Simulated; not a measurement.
Two isomers of C2H9BSi2: A = `CBC1[SiH2][SiH2]1`, B = `[SiH3][SiH]1CBC1`.

Computed with an electronic-structure code on PBE0-D4/def2-TZVP structures; ΔE is electronic, products minus reactants. CBS: MP2 limit from def2 TZ/QZ plus the TZ coupled-cluster correction, frozen cores. Functionals use def2-TZVPP. B3LYP here is the variant with VWN-RPA as its local correlation; programs differ in this. Each species was taken in one conformer, which may not be the lowest.

(1) Which is lower in electronic energy at CCSD(T)/CBS, and by how much? (Best estimate.)

(2) Give E(B) − E(A) in kcal/mol with CCSD/def2-TZVPP, CCSD(T)/def2-TZVPP, MP2/def2-TZVPP, B3LYP, B2PLYP, ωB97M-V, PBE-D4. (An estimate is asked.)

Largest T1 diagnostic: 0.013.

Answers

(1) The program gave: B, by 8.6 kcal/mol.

(2) The calculation gave: CCSD/def2-TZVPP -8.5, CCSD(T)/def2-TZVPP -8.5, MP2/def2-TZVPP -8.5, B3LYP -7.8, B2PLYP -8.0, ωB97M-V -8.4, PBE-D4 -8.9. None reverses the order clearly.

Wall times of runs on species here (14 atoms): PBE-D4/def2-TZVPP single point (2 runs), 3.2 to 3.9 s each; CCSD(T)/def2-TZVPP single point (2 runs), 12 to 17 min each. They ran on 4 threads of Arm Neoverse V1 or Arm Neoverse V2. The hosts were shared, so the times are rough. The program was a development build.
